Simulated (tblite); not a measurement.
C₂H₆Cl₃Si₂ (doublet state).
Geometry (GFN2-xTB, Å), atoms numbered from 1 in this order:
```xyz
13
C2H6Cl3Si2 angstrom
Si     2.509    0.993   -0.186
C      0.764    0.507   -0.779
Si    -0.250   -0.397    0.541
Cl     0.482   -2.243    0.849
C     -2.052   -0.623   -0.120
Cl    -3.044   -1.482    1.082
Cl    -2.763    0.973   -0.436
H      3.318   -0.159    0.189
H      2.460    2.024    0.843
H      0.848   -0.127   -1.663
H      0.232    1.403   -1.095
H     -0.373    0.319    1.805
H     -2.135   -1.187   -1.048
```

Computed with GFN2-xTB (tblite): harmonic, unscaled wavenumbers at the GFN2-xTB geometry, gas phase. This tight-binding method is rough: wavenumbers can miss measured ones by several per cent, in bad cases by 10 to 20. Modes of hydrogen on silicon can be 10 to 20 % off. One conformer, not necessarily the lowest. Open shells enter through the occupations alone, without spin polarisation, and single modes of such species can be off by tens of per cent.

Harmonic wavenumbers (cm⁻¹): 25.5, 33.7, 69.9, 98.0, 112.8, 149.6, 174.1, 182.2, 237.8, 286.6, 467.5, 500.1, 538.0, 592.7, 597.7, 659.8, 681.3, 693.5, 704.2, 742.6, 775.0, 793.2, 1013.7, 1126.3, 1127.5, 1161.0, 1430.4, 2297.4, 2305.2, 2319.9, 2951.5, 2967.1, 2995.0.

A = 1366, B = 629.1, C = 449.4 MHz; mass 190.907 u (most abundant isotopes); point group C1, symmetry number 1; spin multiplicity 2.

Q: Zero-point energy?

A: ½Σν̃ = 15405 cm⁻¹ = 184.29 kJ/mol.

Q: Give the ideal-gas entropy at 500 K and 1 bar in the rigid-rotor, harmonic-oscillator model (classical rotation).

A: Translation 185.10, rotation 136.57, vibration 240.83, spin (R ln 2) 5.76: S = 568.3 J/(mol K).

Q: And Cp and H(500 K) − H(0)?

A: Cp = 209.59 J/(mol K), of which vibrations give 176.34 (their classical limit is 33 R = 274.4); H(500 K) − H(0) = 70.84 kJ/mol without the zero-point energy, 54.21 from vibrations.

Q: Which modes carry the vibrational entropy at 500 K?

A: 25.5 cm⁻¹: 30.03; 33.7 cm⁻¹: 27.72; 69.9 cm⁻¹: 21.66; 98.0 cm⁻¹: 18.87; 112.8 cm⁻¹: 17.71; 149.6 cm⁻¹: 15.39 J/(mol K); the other 27 give 109.46 together.

Q: What must be added to the electronic energy to get the Gibbs energy at 500 K and 1 bar?

A: ZPE + [H(500 K) − H(0)] − T·S = 184.29 + 70.84 − 284.13 = -29.00 kJ/mol.

Q: Blend soft modes into free rotors: weight 1/[1 + (100 cm⁻¹/ν̃)⁴] for the oscillator and the rest for a rotor with moment μB/(μ + B), μ = h/(8π²ν), B = 10⁻⁴⁴ kg m². What vibrational entropy results?

A: 211.77 J/(mol K) in place of 240.83, which changes −T·S at 500 K by +14.53 kJ/mol.

Q: How do the functions run with temperature in this model?

A: 
```tsv
T (K)	S (J/(mol K))	Cp (J/(mol K))	H − H(0) (kJ/mol)	G − H(0) (kJ/mol)	ln q(vib)
150	377.0	112.9	11.79	-44.76	5.33
250	443.4	149.8	24.95	-85.91	8.72
298.15	471.2	165.2	32.54	-107.94	10.23
400	523.5	191.1	50.76	-158.66	13.22
600	607.8	223.7	92.53	-272.14	18.44
900	704.4	252.3	164.33	-469.66	25.03
```

q(vib) and H(0) count from the zero-point level.

Hindered rotation and anharmonicity are outside this model. Other conformers, if any are populated, would add a mixing term that is left out. The structure is chiral; the term R ln 2 for an equal mix with its mirror image is left out.

The GFN2-xTB harmonic vibrations run behind this (13 atoms in its input) took 0.56 s of wall time on one thread of Arm Neoverse V2. The host was shared with other jobs, which can slow a run.
